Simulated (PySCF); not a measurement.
Screening by computed properties: pick the candidate that meets the target.

All species are isolated and taken at one optimised geometry, non-relativistic unless stated. Electronic properties by PySCF.

Dipoles, sizes and rotational constants follow the conformer. The torsions of the flexible species, by atom-mapped SMILES:
- `[CH3:1][O:2][CH2:3][c:4]1[cH:5][cH:6][cH:7][cH:8][cH:9]1`: C1–O2–C3–C4 67°, O2–C3–C4–C5 -133°
- `[F:1][CH2:2][Si@@H:3]1[CH2:4][C@H:5]([C:6]([F:7])([F:8])[F:9])[NH:10]1`: F1–C2–Si3–C4 -105°, C4–C5–C6–F7 67°
- `[CH2:1]=[CH:2][N:3]([SiH3:4])[C@H:5]([CH3:6])[CH:7]1[CH2:8][CH2:9]1`: C1–C2–N3–Si4 2°, C2–N3–C5–C6 64°, N3–C5–C7–C8 -139°
- `[CH3:1][CH2:2][c:3]1[cH:4][cH:5][cH:6][cH:7][c:8]1[OH:9]`: C1–C2–C3–C4 -95°, H–O9–C8–C7 -1°
- `[CH3:1][CH2:2][CH2:3][c:4]1[cH:5][cH:6][n:7][cH:8][cH:9]1`: C1–C2–C3–C4 180°, C2–C3–C4–C5 89°
- `[CH2:1]=[CH:2][CH2:3][C:4]1=[CH:5][C:6](=[O:7])[CH2:8][CH2:9]1`: C1–C2–C3–C4 118°, C2–C3–C4–C5 110°
- `[CH:1]#[C:2][C@@H:3]1[CH2:4][C@H:5]1[SiH2:6][NH2:7]`: C4–C5–Si6–N7 29°, H–N7–Si6–C5 -56°, H–N7–Si6–C5 168°

Question: Wanted: HOMO energy above -7 eV (PBE0/pcSseg-1) and smallest rotational constant above 0.9 GHz (GFN2-xTB), at GFN2-xTB geometries. Which candidate meets both?
A. `FC[Si@@H]1C[C@H](C(F)(F)F)N1`
B. `CCc1ccccc1O`
C. `C[C@@H](N(C=C)[SiH3])C1CC1`
D. `COCc1ccccc1`

Answer: B. Computed values:
| species | HOMO energy | smallest rotational constant |
| --- | --- | --- |
| FC[Si@@H]1C[C@H](C(F)(F)F)N1 | -7.33 eV | 0.570 GHz |
| COCc1ccccc1 | -7.20 eV | 0.970 GHz |
| CCc1ccccc1O | -6.43 eV | 1.025 GHz |
| C[C@@H](N(C=C)[SiH3])C1CC1 | -5.82 eV | 0.861 GHz |

Question: Wanted: dipole moment between 1.6 D and 3.5 D (PBE0/pcSseg-1) and HOMO–LUMO gap above 6.8 eV (PBE0/pcSseg-1), at GFN2-xTB geometries. Which candidate meets both?
A. `c1cccc(c1)COC`
B. `CCCc1ccncc1`
C. `C=CCC1=CC(=O)CC1`
D. `C#C[C@@H]1C[C@H]1[SiH2]N`

Answer: D. Computed values:
```
                 species  dipole moment  HOMO–LUMO gap
           c1cccc(c1)COC         1.24 D        6.88 eV
C#C[C@@H]1C[C@H]1[SiH2]N         1.90 D        7.65 eV
             CCCc1ccncc1         2.84 D        6.66 eV
        C=CCC1=CC(=O)CC1         4.23 D        5.68 eV
```

Cost: 7 timed runs behind this (PBE0/pcSseg-1 NMR shielding; inputs of 16 to 24 atoms) took 25 s to 1.7 min of wall time each (median 34 s), on one thread of Intel Xeon 6975P-C or Intel Xeon at 2.5 GHz (where recorded). Some hosts were shared with other jobs, which can slow a run.
